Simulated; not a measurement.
Ligand exchange: C3H7Br + GeH3I → C3H7I + GeH3Br

Species: C3H7Br (1-bromopropane) `CCCBr`, singlet; GeH3I `[GeH3][I]`, singlet; C3H7I (1-iodopropane) `CCCI`, singlet; GeH3Br `[GeH3][Br]`, singlet. The partners trade Br for I: C–Br and Ge–I bonds give way to C–I and Ge–Br.

Shapes, held fixed at every level: PBE0-D4/def2-TZVP. Flexible molecules stand in one conformer, not always the lowest. Programs: an electronic-structure code. Electronic energies: no zero-point or thermal term.

```tsv
level	kind	ΔE (kJ/mol)	less CCSD(T)/def2-TZVPP	core time (sum over the molecules)
r2SCAN-D4/def2-TZVPP	meta-GGA	-4.3	+2.9	42 s
PBE0-D4/def2-TZVPP	global hybrid	-3.1	+4.1	25 s
wB97X-V/def2-TZVPP	range-separated hybrid	-3.8	+3.4	67 s
B2PLYP/def2-TZVPP	double hybrid	-5.2	+2.0	55 s
MP2/def2-TZVPP	perturbation theory	-7.4	-0.2	–
CCSD/def2-TZVPP	coupled cluster or CI	-6.3	+0.9	–
CCSD(T)/def2-TZVPP	coupled cluster or CI	-7.2	0.0	18 min
```

The highest level, CCSD(T)/def2-TZVPP, gives ΔE = -7.2 kJ/mol; the levels span -7.4 to -3.1. The column of differences is taken from that level and isn't an error. No measured value is set beside it here. For atoms past krypton def2 sets carry core potentials with scalar relativity. Relativity is left out for Br, Ge. Outer-core shells of Br, Ge, I are correlated, in sets that cover them unevenly. Core time is wall time times threads, on shared x86 and Arm servers, and rough.

Timing: 24 timed runs behind this (inputs of 5 to 11 atoms) took 0.85 s to 3.4 min of wall time each (median 5.5 s), on 1 to 4 threads of various Arm Neoverse and Intel Xeon processors. The hosts were shared with other jobs. The program was a development build.
